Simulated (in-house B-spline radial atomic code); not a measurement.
A calculation on Hs VIII (Hs7+): its settings, and results tabulated from the run. All numbers are computed (scalar-relativistic (X2C) Hartree-Fock, spin-polarised, averaged over the determinants with the given up and down occupations; Fermi nucleus of rms radius 5.96664 fm) with an all-electron radial atomic-structure program (B-spline basis), not measured.

Command:
```bash
python run_scf.py task.json out
```
Settings (nuclear radius in fm, mass in u):
```
Z                108
configuration    [Rn] 5f14 6d1
hamiltonian      x2c
method           hf
spin_polarised   True
nucleus          fermi
rms_radius       5.96664
atomic_mass      269.13365
speed_of_light   137.035999084
```

Output (hartree, bohr):
```
 radial grid: 67 intervals, B-splines of order 8, outer radius 24.9351 bohr

 iter        energy (Eh)    residual
    1      -42560.216457    2.73e+00
    2      -42582.305839    7.28e-01
    3      -42590.510138    1.86e-01
    4      -42590.933017    6.16e-02
    5      -42590.975713    1.57e-02
    6      -42590.979549    5.36e-03
    7      -42590.980052    4.81e-04
    8      -42590.980058    1.61e-04
    9      -42590.980058    6.06e-06
   10      -42590.980058    7.18e-07

 total energy                    -42590.98006
 kinetic                           58506.4272
 electron-nucleus                -115593.6175
 electron-electron                 14496.2103

 orbital      occ     eigenvalue          <r>       <r^2>       <1/r>       r_max
 1s up      1.000     -6407.9358   0.00946433 0.000134946     209.582    0.004658
 1s down    1.000     -6407.9362   0.00946433 0.000134946     209.582    0.004658
 2s up      1.000     -1290.5946    0.0428321  0.00225475     51.8549     0.03653
 2s down    1.000     -1290.5915     0.042832  0.00225475      51.855     0.03653
 2p up      3.000     -1010.6312    0.0424249  0.00223479     31.1207     0.03228
 2p down    3.000     -1010.6276    0.0424248  0.00223479     31.1207     0.03228
 3s up      1.000      -348.4567     0.113692   0.0149825     17.5384       0.106
 3s down    1.000      -348.4561     0.113691   0.0149825     17.5384       0.106
 3p up      3.000      -272.4896     0.121293    0.017225     12.1942      0.1122
 3p down    3.000      -272.4888     0.121292   0.0172248     12.1942      0.1122
 3d up      5.000      -216.3318     0.113212   0.0149843     10.5821     0.09342
 3d down    5.000      -216.3293     0.113213   0.0149846      10.582     0.09342
 4s up      1.000      -101.6346     0.244584   0.0677329     7.23007      0.2355
 4s down    1.000      -101.6317     0.244586   0.0677337     7.22993      0.2355
 4p up      3.000       -76.6307      0.26893   0.0823466     5.46946      0.2579
 4p down    3.000       -76.6280     0.268931   0.0823465     5.46937      0.2579
 4d up      5.000       -55.2012         0.28    0.090206     4.76857      0.2625
 4d down    5.000       -55.1967      0.28001   0.0902119     4.76834      0.2625
 5s up      1.000       -28.4162     0.491571    0.270257      3.2014      0.4737
 5s down    1.000       -28.4082     0.491602    0.270299     3.20131      0.4736
 5p up      3.000       -20.1134     0.558258    0.349819     2.51719      0.5322
 5p down    3.000       -20.1056     0.558362    0.349945     2.51658      0.5322
 4f up      7.000       -35.5956     0.267519   0.0825779     4.37967      0.2222
 4f down    7.000       -35.5938     0.267512   0.0825736     4.37975      0.2222
 5d up      5.000       -12.3659     0.639476    0.463491     2.09688      0.5917
 5d down    5.000       -12.3574     0.639466    0.463368     2.09645      0.5918
 6s up      1.000        -7.6570      1.02871     1.17851     1.37399       0.962
 6s down    1.000        -7.6230      1.02484     1.16951     1.38112      0.9601
 6p up      3.000        -5.2914      1.23348     1.69462     1.06749        1.14
 6p down    3.000        -5.2237      1.22848     1.68136     1.07367       1.136
 5f up      7.000        -5.3053     0.789082     0.72495     1.63933      0.6693
 5f down    7.000        -5.2960     0.786541    0.719549     1.64345       0.669
 6d up      1.000        -3.2916      1.60345     2.87265    0.795194       1.449
```


One-electron X2C: radii and densities carry no picture-change correction, so inner-shell <1/r> comes out high (for 1s by about 2 % at Z = 33, 5 % at 54, 10 % at 75, 30 % at 118) and <r> low.

Timing: a run of the calculation behind this needed 0.59 s of wall time on one thread (processor not recorded).
